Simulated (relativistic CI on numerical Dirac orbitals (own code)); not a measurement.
One change at a time: No⁷⁰⁺

Base calculation: Dirac-Coulomb-Breit CI, orbitals from a KLI potential per configuration, model QED, unscaled Slater integrals.

Configurations in the expansion (outside the closed core [Ar] 3d10): 4s2.4p2, 4s2.4p.4d, 4s.4p3, 4s2.4d2, 4p4, 4s2.4p.4f, 4s.4p2.4d, 4s2.4f2, 4s.4p2.4f, 4p2.4d2, 4s2.4d.4f, 4s.4p.4d2, 4p3.4d, 4p2.4f2, 4s.4p.4d.4f, 4p3.4f. Levels of other configurations are missing.

Variants: (1) Breit term removed. Shifts of the energy above 4s2.4p2 3P_0, in eV, for the lowest level and the first level of each name with at least 55 % of one term (blank where a level changes its place among those of its configuration and J or its character, or is not in the variant):

| Level | Base | Δ(1) |
| --- | --- | --- |
| 4s2.4p2 3P_0 | 0.00 | 0.00 |
| 4s2.4p2 3P_1 | 546.25 | +5.45 |
| 4s2.4p2 1D_2 | 552.76 | +5.62 |
| 4s2.4p.4d 3F°_2 | 801.91 | +6.76 |
| 4s2.4p2 3P_2 | 1104.24 | +10.79 |
| 4s2.4p2 1S_0 | 1119.04 | +10.64 |
| 4s2.4p.4f 3G_3 | 1197.41 | +9.62 |
| 4s.4p3 3D°_3 | 1278.49 | +7.11 |
| 4s.4p3 3P°_0 | 1287.18 | +6.70 |
| 4s.4p3 1D°_2 | 1302.19 | +7.19 |
| 4s2.4p.4d 3P°_0 | 1378.61 | +11.58 |
| 4s2.4p.4d 3F°_4 | 1464.83 | +13.96 |
| 4p4 3P_2 | 1479.64 | +3.24 |
| 4s2.4p.4d 3D°_3 | 1492.76 | +13.82 |
| 4s2.4p.4d 1P°_1 | 1498.26 | +13.56 |
| 4s.4p2.4d 5D_0 | 1514.31 | +7.27 |
| 4s.4p2.4d 3P_0 | 1581.44 | +7.95 |
| 4s.4p2.4d 3G_5 | 1635.40 | +10.27 |
| 4s2.4d2 3F_2 | 1646.57 | +12.68 |

At this charge energies of transitions that change n are usually good to better than 1 %, and those within a shell (Δn = 0) to a few per cent.

Ionisation energy from the two ground configurations alone: base 5751.12 eV; Breit term removed 5762.88 eV. The NIST ASD value (theoretical) is 5750 eV.

LS names give the leading component of a level, which can be under half, so a name can repeat, a term be missing and a line seem to break the LS rules.

Cost: of two timed runs behind this, the shorter took 0.64 s of wall time and the longer 0.9 s, on one thread (processor not recorded).
